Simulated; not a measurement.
K I, configuration [Ar] 5p1 (not the ground configuration).

Calculated with a radial shooting solver on a logarithmic mesh with Libxc functionals: non-relativistic Kohn-Sham, SCAN, spin-polarised, spherical densities, point nucleus; open shells are filled with parallel spins first; meta-GGA in the generalised Kohn-Sham scheme.

Energy parts (hartree):
total: -599.86765
kinetic: 599.25069
electron-nucleus: -1420.78529
Hartree: 255.08967
exchange-correlation: -33.42272

Orbitals (lengths in bohr, moments of r in powers of bohr; r(max) is where P^2 peaks; r(90%) holds 90 % of the orbital's charge):
| orbital | occ. | eigenvalue (hartree) | r(90%) | r(max) | <r^4> | <r^2> |
|---|---|---|---|---|---|---|
| 1s up | 1 | -129.5578 | 0.145 | 0.05354 | 0.0002057 | 0.008941 |
| 1s down | 1 | -129.5576 | 0.145 | 0.05354 | 0.0002057 | 0.008941 |
| 2s up | 1 | -13.24704 | 0.605 | 0.3197 | 0.05706 | 0.1789 |
| 2s down | 1 | -13.24697 | 0.605 | 0.3197 | 0.05706 | 0.1789 |
| 2p up | 3 | -10.57227 | 0.579 | 0.2637 | 0.04876 | 0.1524 |
| 2p down | 3 | -10.57215 | 0.579 | 0.2637 | 0.04876 | 0.1524 |
| 3s up | 1 | -1.47895 | 1.92 | 1.083 | 5.838 | 1.882 |
| 3s down | 1 | -1.47879 | 1.92 | 1.083 | 5.862 | 1.885 |
| 3p up | 3 | -0.85256 | 2.22 | 1.158 | 10.44 | 2.407 |
| 3p down | 3 | -0.85227 | 2.21 | 1.158 | 10.35 | 2.402 |
| 5p up | 1 | -0.03067 | 20.7 | 14.82 | 81620 | 245.4 |

The highest occupied level is 5p up at -0.834 eV. Summed over all electrons, <r^2> = 264.9 bohr^2, which gives a Langevin (diamagnetic) susceptibility term of -210 x 10^-6 cm^3/mol. Spin moment in Bohr magnetons: 1.

The calculation behind this took 0.21 s (wall time) on one thread (processor not recorded).
